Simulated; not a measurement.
Reactions of `CC(C)CCSCCC(C)C`.

Program: an electronic-structure code. Geometries: PBE0-D4/def2-TZVP. ΔE: electronic, gas phase. CCSD(T)/CBS is the MP2 limit (def2-TZVPP, def2-QZVPP) plus CCSD(T) − MP2 in def2-TZVPP, frozen cores. This one scheme is used for every species, atoms too. DFT in def2-TZVPP. No spin–orbit coupling; open shells (•) take unrestricted orbitals. Spin–orbit coupling would lower the free atoms: a little for C, S. Each species was taken in one conformer, which may not be the lowest.

```
                                         reaction  CCSD/CBS(def2) (kJ/mol)  ωB97M-V (kJ/mol)  MP2/CBS(def2) (kJ/mol)
           `CC(C)CCSCCC(C)C` → 10 C• + 22 H• + S•                    12922             13123                   13207
`CC(C)CCSCCC(C)C` + H₂S → `CC(C)CCS` + `CC(C)CCS`                        4                 5                       8
                `CC(C)CCSCCC(C)C` → `CCCCCSCCCCC`                        9                 8                      14
                `CC(C)CCSCCC(C)C` → `CCCCCCCCCCS`                        7                13                      21
  `CC(C)CCSCCC(C)C` + H₂ → `CCC(C)C` + `CC(C)CCS`                      -69               -63                     -52
`CC(C)CCSCCC(C)C` + H₂O → `CC(C)CCO` + `CC(C)CCS`                       42                38                      58
```

Give the CCSD(T)/CBS values in the same order. (An estimate is asked.)

The calculation gave: 13082, 6, 10, 13, -61, 47 kJ/mol.

Largest T1 diagnostic: 0.010, for S•.

Wall-clock times of runs on species here (2 to 33 atoms): PBE0-D4/def2-TZVP vibrational analysis (3 runs), 0.15 to 2.9 s each on 2 threads; CCSD(T)/def2-TZVPP single point (9 runs), 0.1 s to 1.8 min each on 2 to 11 threads, plus one NVIDIA H100 GPU for 6 of the runs. The processor was AMD EPYC 7R13 (where recorded). Some hosts and some GPUs were shared with other jobs. The program was a development build.
